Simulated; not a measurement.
Harmonic frequencies (cm⁻¹) at PBE0-D4/def2-TZVP from the program: 154, 169, 236, 334, 338, 512, 584, 693, 706, 834, 849, 1000, 1091, 1392, 1727, 3150, 3254, 3983.

Each molecule was computed in one conformer, which needn't be the lowest.

(1) Which molecule is it?
A. `O=[C]1[CH2][Al]1[OH]`
B. `C=[C]1[O][Al]1[OH]`
C. `B1CBO1`
D. `C#[C][Al]([OH])[OH]`

Results:

(1) B.

Wall-clock times of runs on species here: PBE0-D4/def2-TZVP vibrational analysis (4 runs), 45 s to 2.3 min each. They ran on 2 threads of Arm Neoverse V1 or Intel Xeon Platinum 8259CL. Shared hosts; development build.
